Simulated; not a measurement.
The numbers below are computed, except where a source is named.
Kinetic energies: the exact non-interacting value of the Kohn-Sham orbitals and orbital-free approximations, as 100 (|E| - |E exact|)/|E exact|, negative where the magnitude is too small. Species: Ba+ [Xe] 6s1; Re29+ [Kr] 4d10; Li2+ 1s1; Kr3+ [Ar] 3d10 4s2 4p3; Ra+ [Rn] 7s1. Code: a radial shooting solver on a logarithmic mesh with Libxc functionals. Model: non-relativistic Kohn-Sham, exchange-only LDA, spin-polarised, spherical densities, point nucleus. Every spin shell is full or empty, so the densities are truly spherical. Functionals are evaluated on that one density, not self-consistently.

functional           Ba+    Re29+     Li2+     Kr3+      Ra+
exact (hartree)  7874.58  15370.5  4.36812  2744.30  23079.3
Thomas-Fermi       -5.16    -4.93    -8.49    -5.89    -4.46
von Weizsacker    -59.98   -62.55    0.00   -53.61   -65.74
TF + vW           +34.86   +32.52   +91.51   +40.49   +29.80
TF + vW/9          -0.71    -0.77    +2.62    -0.74    -0.66
TF + vW/5          +2.85    +2.56   +11.51    +3.38    +2.39
LC94               +0.03    -0.06    +2.13    +0.02    +0.04
APBEK              +0.08    -0.03    +1.98    +0.10    +0.06
revAPBEK           +0.24    +0.12    +2.87    +0.31    +0.19
Perdew 92          -0.70    -0.76    +2.64    -0.73    -0.65
Thakkar            -0.65    -0.81    +2.33    -0.50    -0.79
Pearson            -0.92    -0.97    -2.44    -1.09    -0.80
LKT               +18.32   +16.95   +62.41   +21.80   +15.35
PG1               +14.35   +13.25   +55.06   +17.22   +11.95
DePristo-Kress     -0.15    -0.26    +2.77    -0.09    -0.19
Ernzerhof          -0.45    -0.52    +6.50    -0.39    -0.46

Timing: 5 timed runs behind this took 0.1 to 0.51 s of wall time each (median 0.21 s), on one thread (processor not recorded).
